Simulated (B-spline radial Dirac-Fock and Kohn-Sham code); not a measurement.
Ionisation cross sections of Cr⁺ by electron impact

System: Cr⁺, 1s2 2s2 2p6 3s2 3p6 3d5.

These are calculated numbers from a radial B-spline solver; the model is the relativistic binary-encounter-Bethe (RBEB) model with Dirac-Fock orbital kinetic energies; direct ionisation only. For shells bound by less than 100 eV the term U + B of the denominator is divided by n when n is 3 or more, and by 2 for n = 1, 2 in singly charged ions. Excitation-autoionisation and multiple ionisation are left out; it is a semi-empirical estimate, least reliable for totals near the maximum.

Orbital inputs (open shells are filled statistically over j, and the NIST value is set on the highest orbital of the configuration average):

| subshell | N | B (eV) | source of B | U (eV) |
| --- | --- | --- | --- | --- |
| 1s | 2 | 6053.1 | Dirac-Fock −ε | 7707.0 |
| 2s | 2 | 731.6 | Dirac-Fock −ε | 1401.9 |
| 2p1/2 | 2 | 618.7 | Dirac-Fock −ε | 1363.1 |
| 2p3/2 | 4 | 609.9 | Dirac-Fock −ε | 1330.1 |
| 3s | 2 | 99.40 | Dirac-Fock −ε | 279.7 |
| 3p1/2 | 2 | 65.37 | Dirac-Fock −ε | 241.0 |
| 3p3/2 | 4 | 64.28 | Dirac-Fock −ε | 235.8 |
| 3d3/2 | 2 | 16.57 | NIST ionisation energy + computed splitting | 133.2 |
| 3d5/2 | 3 | 16.49 | NIST ionisation energy | 132.1 |

Inner-shell cross sections in barn (the model is not trusted for the total of d- and f-block atoms):

| T (eV) | K | L1 | L2 | L3 |
| --- | --- | --- | --- | --- |
| 1000 | – | 11900 | 24400 | 52000 |
| 2000 | – | 34500 | 49900 | 104000 |
| 3000 | – | 39700 | 54200 | 112000 |
| 5000 | – | 38900 | 50800 | 104000 |
| 10000 | 327 | 30600 | 38600 | 79000 |
| 15000 | 534 | 24800 | 30900 | 63100 |
| 20000 | 617 | 20900 | 25900 | 52900 |
| 30000 | 653 | 16200 | 19900 | 40600 |
| 50000 | 609 | 11600 | 14200 | 28900 |
| 100000 | 489 | 7460 | 9080 | 18500 |
| 200000 | 383 | 5140 | 6230 | 12700 |
| 300000 | 342 | 4350 | 5260 | 10700 |
| 1e+06 | 306 | 3510 | 4230 | 8600 |
